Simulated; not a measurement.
The gradient vanishes at this geometry of [BH2]+.

```xyz
3

B      0.0000     0.0000     0.0000
H     -1.1723    -0.0117     0.0345
H      1.1722     0.0117    -0.0345
```
Charge +1, spin multiplicity 1.

Minimum or saddle, according to frozen-core MP2/def2-TZVP, restricted?

Minimum. Vibrational wavenumbers (cm⁻¹): 1014, 1014, 2732, 3017. No other multiplicity that converged ends lower.
